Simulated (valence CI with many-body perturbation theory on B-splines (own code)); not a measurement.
The numbers below are computed, except where a source is named.
Sensitivity of CI+MBPT for No61+

Method: relativistic CI+MBPT: five valence electrons over a frozen Dirac-Fock core [Kr], a basis of 6 s, 6 p, 5 d, 5 f, 1 g functions for each j, with the one-electron correlation potential Σ1 (screened to all orders), the two-electron term Σ2, the three-electron term Σ3, Breit, model QED; selected single and double excitations, second order for the rest, scaled by the run's own slope (own B-spline code, finite nucleus).

The last digits are not significant, and no measured levels were compared; by estimate large intervals hold to a few tenths of a per cent, small ones and those within an open d or f shell to about a per cent. Only levels of the ground parity were solved; by the run's estimate the other parity begins above the list, which can be wrong where configurations are misplaced.

The reference run has the lowest level (4d3/2^4 4d5/2) J=5/2 and an ionisation energy of 4046.77 eV. Its largest variational space holds 10000 state functions.

Levels are named by their leading jj configuration (3d3/2^4 stands for four electrons in 3d with j = 3/2), which in mixed levels can hold well under half, so a name can repeat and another be missing. Letters in brackets count levels of one name in rising energy.

Changed runs:
A. Davidson tolerance 2e-05 → 0.0003
B. cutoff of virtual states (hartree) 20808 → 14520
C. selection threshold (hartree) 2e-08 → 2e-07
D. size limit of the variational space 10000 → 300; second order for the rest on → off (bad on purpose)

Excitation energies of the reference run in cm⁻¹, and shifts in cm⁻¹:

| Level | Reference | A | B | C | D |
| --- | --- | --- | --- | --- | --- |
| (4d3/2^3 4d5/2^2) J=5/2 [a] | 719945 | 0 | -3.1 | 0 | -65 |
| (4d3/2^3 4d5/2^2) J=7/2 [a] | 775288 | 0 | -3.1 | 0 | +354 |
| (4d3/2^3 4d5/2^2) J=3/2 [a] | 784748 | 0 | -3.1 | 0 | -541 |
| (4d3/2^3 4d5/2^2) J=11/2 | 786394 | 0 | -3.1 | -0.4 | -528 |
| (4d3/2^3 4d5/2^2) J=9/2 | 812231 | 0 | -3.1 | 0 | +1135 |
| (4d3/2^3 4d5/2^2) J=5/2 [b] | 832012 | 0 | -3.1 | 0 | +686 |
| (4d3/2^3 4d5/2^2) J=7/2 [b] | 850965 | 0 | -3.1 | 0 | +776 |
| (4d3/2^3 4d5/2^2) J=1/2 | 856395 | 0 | -3.1 | +1.3 | -1179 |
| (4d3/2^3 4d5/2^2) J=3/2 [b] | 946088 | 0 | -3.1 | 0 | +470 |
| (4d3/2^2 4d5/2^3) J=5/2 [a] | 1487990 | 0 | -6.2 | 0 | -175 |
| (4d3/2^2 4d5/2^3) J=7/2 [a] | 1534510 | 0 | -6.2 | 0 | +165 |
| (4d3/2^2 4d5/2^3) J=11/2 | 1540490 | 0 | -6.2 | -0.4 | -626 |
| Ionisation energy (eV) | 4046.77 | 0 | -0.00044 | 0 | -0.75 |

No effect on these energies: A.

Run times: 5 timed runs behind this took 34 to 52 s of wall time each (median 51 s), on one thread of Arm Neoverse V2. The hosts were shared with other jobs.
